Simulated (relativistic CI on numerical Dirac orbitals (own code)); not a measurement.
## Line list: Electric-dipole lines, Db39+

Computed by Dirac-Coulomb-Breit CI, orbitals from a KLI potential per configuration, model QED, unscaled Slater integrals (own radial code, finite nucleus).

Configuration list (outside the closed core [Kr] 4d10): 4f¹⁴5s²5p⁴, 4f¹⁴5s5p⁵, 4f¹⁴5s²5p³5d, 4f¹⁴5p⁶, 4f¹⁴5s²5p³5f, 4f¹⁴5s5p⁴5d, 4f¹⁴5s²5p³5g, 4f¹⁴5s5p⁴5f, 4f¹⁴5s²5p²5d5f, 4f¹³5s²5p⁵, 4f¹⁴5p⁵5d, 4f¹⁴5s5p⁴5g, 4f¹⁴5s5p³5d², 4f¹⁴5s²5p³6s, 4f¹⁴5s²5p³6p, 4f¹⁴5p⁵5f, 4f¹⁴5s²5p²5f6s, 4f¹⁴5p⁵6s, 4f¹⁴5s5p³5d6s, 4f¹⁴5s5p⁴6s, 4f¹³5s²5p⁴5d, 4f¹⁴5s²5p³6d, 4f¹⁴5s²5p²5d², 4f¹⁴5s²5p5d³, 4f¹⁴5s²5p5d²5f, 4f¹⁴5s5p²5d³, 4f¹⁴5s²5p5d²5g, 4f¹⁴5s5p²5d²5f, 4f¹⁴5p⁴5d², 4f¹⁴5p³5d³, 4f¹⁴5p³5d²5f, 4f¹⁴5p³5d²5g, 4f¹⁴5s²5p²6s², 4f¹⁴5s²5p5d6s², 4f¹⁴5s²5p5f6s², 4f¹⁴5s5p²5d6s², 4f¹⁴5s²5p5g6s², 4f¹⁴5s5p²5f6s². Double excitations out of closed p, d and f shells are left out; levels of such configurations are missing from the list, as are those of other unlisted configurations, and high levels can miss mixing partners. These lack a partner that the ground configuration has and come out too high: 4f¹³5s²5p⁴5d, 4f¹⁴5s5p⁴5g, 4f¹⁴5s²5p³6s, 4f¹⁴5s²5p³6p, 4f¹⁴5s5p⁴6s.

| λ vac (Å) | Lower | Upper | A (s⁻¹) | log gf | S velocity/length |
| --- | --- | --- | --- | --- | --- |
| 37.326 | 4f¹⁴5s²5p³5d ³D°2 [3] | 4f¹⁴5s²5p²5d² ³D1 [87] | 3.42e+12 | 0.33 | 1.01 |
| 37.635 | 4f¹⁴5s²5p³5d ³D°2 [3] | 4f¹⁴5s²5p²5d² ³F2 [86] | 2.47e+12 | 0.42 | 1.00 |
| 37.637 | 4f¹⁴5s²5p³5d ³F°3 [6] | 4f¹⁴5s²5p²5d² ³D2 [89] | 4.01e+12 | 0.63 | 1.02 |
| 37.645 | 4f¹⁴5s²5p³5d ³F°3 [6] | 4f¹⁴5s²5p²5d² ³F3 [88] | 6.61e+12 | 0.99 | 1.00 |
| 37.692 | 4f¹⁴5s²5p³5d ³F°4 [9] | 4f¹⁴5s²5p²5d² ³D3 [118] | 4.82e+12 | 0.86 | 1.00 |
| 37.703 | 4f¹⁴5s²5p³5d ³D°3 [11] | 4f¹⁴5s²5p²5d² ³P2 [133] | 4.46e+12 | 0.68 | 1.00 |
| 37.797 | 4f¹⁴5s²5p²5d² ¹G4 [27] | 4f¹⁴5s²5p5d³ ¹G°4 [357] | 4.70e+12 | 0.96 | 0.95 |
| 37.971 | 4f¹⁴5s²5p³5d ³D°2 [10] | 4f¹⁴5s²5p²5d² ¹F3 [120] | 4.37e+12 | 0.82 | 1.00 |
| 37.981 | 4f¹⁴5s²5p³5d ³D°2 [10] | 4f¹⁴5s²5p²5d² ¹D2 [119] | 3.96e+12 | 0.63 | 1.00 |
| 37.983 | 4f¹⁴5s²5p³5d ³F°4 [9] | 4f¹⁴5s²5p²5d² ³F4 [114] | 5.19e+12 | 1.00 | 1.00 |
| 38.009 | 4f¹⁴5s²5p³5d ³F°4 [9] | 4f¹⁴5s²5p²5d² ³G5 [112] | 4.43e+12 | 1.02 | 0.99 |
| 38.023 | 4f¹⁴5s²5p⁴ ³P2 [1] | 4f¹⁴5s²5p³5d ³P°1 [26] | 5.47e+12 | 0.55 | 1.00 |
| 38.122 | 4f¹⁴5s²5p³5d ³D°3 [11] | 4f¹⁴5s²5p²5d² ³F3 [126] | 4.74e+12 | 0.86 | 1.00 |
| 38.128 | 4f¹⁴5s²5p⁴ ³P2 [1] | 4f¹⁴5s²5p³5d ³P°2 [24] | 4.83e+12 | 0.72 | 0.99 |
| 38.154 | 4f¹⁴5s²5p⁴ ¹S0 [2] | 4f¹⁴5s²5p³5d ³D°1 [30] | 4.85e+12 | 0.50 | 0.99 |
| 38.159 | 4f¹⁴5s²5p³5d ³D°1 [12] | 4f¹⁴5s²5p²5d² ¹D2 [130] | 4.06e+12 | 0.65 | 1.00 |
| 38.218 | 4f¹⁴5s²5p⁴ ³P2 [1] | 4f¹⁴5s²5p³5d ³D°3 [23] | 4.47e+12 | 0.84 | 0.99 |
| 38.226 | 4f¹⁴5s²5p³5d ³G°5 [35] | 4f¹⁴5s²5p²5d² ³H6 [378] | 3.40e+12 | 0.99 | 0.99 |
| 38.408 | 4f¹⁴5s²5p³5d ³D°3 [11] | 4f¹⁴5s²5p²5d² ³F4 [124] | 4.05e+12 | 0.91 | 0.99 |
| 38.570 | 4f¹⁴5s²5p⁴ ¹D2 [8] | 4f¹⁴5s²5p³5d ¹F°3 [105] | 3.47e+12 | 0.73 | 0.99 |
| 38.697 | 4f¹⁴5s²5p²5d² ³F2 [15] | 4f¹⁴5s²5p5d³ ³F°2 [277] | 4.34e+12 | 0.69 | 0.99 |
| 38.748 | 4f¹⁴5s²5p³5d ³D°3 [23] | 4f¹⁴5s²5p²5d² ³G4 [339] | 3.88e+12 | 0.90 | 0.99 |
| 39.283 | 4f¹⁴5s²5p³5d ³D°2 [3] | 4f¹⁴5s²5p²5d² ³G3 [81] | 1.50e+12 | 0.38 | 0.99 |
| 39.395 | 4f¹⁴5s²5p³5d ³F°3 [6] | 4f¹⁴5s²5p²5d² ³H4 [83] | 1.42e+12 | 0.47 | 0.99 |
| 44.248 | 4f¹⁴5s²5p³5d ³D°2 [3] | 4f¹⁴5s5p⁴5d ³G3 [62] | 1.28e+12 | 0.42 | 0.97 |
| 44.752 | 4f¹⁴5s²5p²5d² ³F2 [15] | 4f¹⁴5s5p³5d² ³G°3 [222] | 3.37e+12 | 0.85 | 0.95 |
| 44.760 | 4f¹⁴5s²5p³5d ³F°3 [6] | 4f¹⁴5s5p⁴5d ³G3 [62] | 1.75e+12 | 0.57 | 0.97 |
| 44.781 | 4f¹⁴5s²5p³5d ³F°4 [9] | 4f¹⁴5s5p⁴5d ³F4 [75] | 1.30e+12 | 0.55 | 0.97 |
| 45.394 | 4f¹⁴5s²5p²5d² ¹G4 [27] | 4f¹⁴5s5p³5d² ³G°5 [257] | 2.44e+12 | 0.92 | 0.97 |
| 46.534 | 4f¹⁴5s²5p⁴ ³P2 [1] | 4f¹⁴5s5p⁵ ³P°2 [13] | 1.12e+12 | 0.26 | 0.99 |
| 55.950 | 4f¹⁴5s²5p³5d ³G°4 [21] | 4f¹⁴5s²5p³5f ³H5 [159] | 1.44e+12 | 0.87 | 0.96 |
| 56.661 | 4f¹⁴5s²5p³5d ³G°3 [20] | 4f¹⁴5s²5p³5f ³G4 [149] | 1.35e+12 | 0.77 | 0.97 |
| 57.042 | 4f¹⁴5s²5p²5d² ³F2 [15] | 4f¹⁴5s²5p²5d5f ³G°3 [123] | 1.40e+12 | 0.68 | 0.88 |
| 57.365 | 4f¹⁴5s²5p³5d ³F°3 [6] | 4f¹⁴5s²5p³5f ³G4 [48] | 1.17e+12 | 0.72 | 0.97 |
| 57.417 | 4f¹⁴5s²5p³5d ³D°3 [23] | 4f¹⁴5s²5p³5f ³F4 [176] | 1.48e+12 | 0.82 | 0.95 |
| 57.888 | 4f¹⁴5s²5p³5d ³D°2 [3] | 4f¹⁴5s²5p³5f ³G3 [43] | 8.25e+11 | 0.46 | 0.97 |
| 62.352 | 4f¹⁴5s²5p³5d ³G°5 [35] | 4f¹⁴5s²5p³5f ³H6 [181] | 1.38e+12 | 1.02 | 0.96 |
| 63.717 | 4f¹⁴5s²5p³5d ³F°4 [9] | 4f¹⁴5s²5p³5f ³G5 [50] | 7.98e+11 | 0.73 | 0.97 |
| 63.765 | 4f¹⁴5s²5p³5d ¹F°3 [44] | 4f¹⁴5s²5p³5f ¹G4 [205] | 2.09e+12 | 1.06 | 0.97 |
| 64.025 | 4f¹⁴5s²5p⁴ ³P1 [7] | 4f¹⁴5s²5p³5d ³P°2 [46] | 1.07e+12 | 0.52 | 0.98 |
| 64.270 | 4f¹⁴5s²5p³5d ³D°3 [11] | 4f¹⁴5s²5p³5f ³F4 [54] | 1.46e+12 | 0.91 | 0.96 |
| 64.776 | 4f¹⁴5s5p⁵ ³P°2 [13] | 4f¹⁴5s5p⁴5d ³D3 [79] | 1.24e+12 | 0.74 | 0.98 |
| 65.538 | 4f¹⁴5s²5p⁴ ¹D2 [8] | 4f¹⁴5s²5p³5d ¹F°3 [44] | 1.41e+12 | 0.80 | 0.99 |
| 66.432 | 4f¹⁴5s²5p⁴ ³P2 [1] | 4f¹⁴5s²5p³5d ³D°3 [11] | 1.10e+12 | 0.71 | 0.99 |
| 66.651 | 4f¹⁴5s²5p³5f ³F4 [54] | 4f¹⁴5s²5p²5d5f ¹H°5 [219] | 1.81e+12 | 1.12 | 0.89 |

Terms are leading LS components. Brackets give the number of a level in order of energy, since labels repeat. The list gives strong lines, with weight on those to low levels, among the lowest 400 of 9325 levels, so that lines to higher ones, which can be the strongest, are missing. Levels whose partners in the same complex of configurations lie outside the list can be far off, and so can their lines. Rates are taken at the computed energies, electric ones in the length gauge. A velocity-to-length ratio far from 1 marks an uncertain rate.

At this charge energies of transitions that change n are usually good to better than 1 %, and those within a shell (Δn = 0) to a few per cent.

(1) From the table, what is the radiative lifetime of 4f¹⁴5s5p⁴5d ³G3?

Results:

(1) The listed rates from this level add up to about 3.03e+12 s⁻¹, 97 % of its decay; with all channels τ = 3.21e-13 s.

LS names give the leading component of a level, which can be under half, so a name can repeat, a term be missing and a line seem to break the LS rules.

Time and hardware: the run behind this took 27 s of wall time on one thread of Arm Neoverse N1. The host was shared with other jobs, which can slow a run.
